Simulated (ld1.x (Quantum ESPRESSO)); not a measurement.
# Building the TM semilocal potential for Np (LDA (PZ), scalar-relativistic).

| Property | Result |
| --- | --- |
| Element | Np (Z = 93) |
| Generator | ld1.x (Quantum ESPRESSO) 7.5 |
| Type | norm-conserving Troullier–Martins (semilocal form) |
| Functional | LDA (PZ) |
| Relativity | scalar-relativistic |
| Frozen core | [Xe] 4f14 5d10 6s2 |
| Valence charge | 13 |
| Reference configuration | 5f4 6p6 6d1 7s1.75 7p0 (charge +0.25) |
| Partial waves | 7s (bound): rc 3.15 bohr; 6p (bound): rc 2.70 bohr; 5f (bound): rc 1.00 bohr; 6d (bound): rc 3.30 bohr |
| Local potential | the d channel |
| Core correction | Bessel-smoothed model core inside 0.85 bohr |

All-electron outer shells of the reference configuration (LDA (PZ), scalar-relativistic, ld1.x):

| shell | level (eV) | outermost node (bohr) | outermost maximum (bohr) |
| --- | --- | --- | --- |
| 5d | -106.13 | 0.42 | 0.78 |
| 6s | -51.64 | 0.76 | 1.31 |
| 6p | -25.58 | 0.87 | 1.58 |
| 5f | -5.86 | 0.43 | 1.02 |
| 7s | -5.73 | 1.71 | 3.34 |
| 6d | -3.76 | 1.05 | 2.35 |
| 7p | -2.22 | 2.16 | 4.73 |

Problem. Does the generator finish with these settings?

Solution. Yes, a potential is produced.

Problem. Estimate the cutoffs (Ry, on a coarse ladder) from which the occupation-weighted sum of valence levels, in a spherical-Bessel basis at the reference potential, stays within 10 and 1 mRy of its value at 400 Ry.

Solution. 180 Ry and 230 Ry.

Problem. Which valence shell sets the plane-wave cutoff?

Solution. 5f: its level needs 200 Ry to come within 1 mRy, against 18 Ry for 6p.

Its largest configuration-test error is +286 meV (5f3 6p6 6d0 7s0 7p0). 1 of 9 tests not solved or not reliable. Not counted: 5f4 6p6 6d1 7s0 7p2 (solver errors, printed error -17.4 eV).

The run behind this needed 2.8 s of wall time on one thread (processor not recorded).
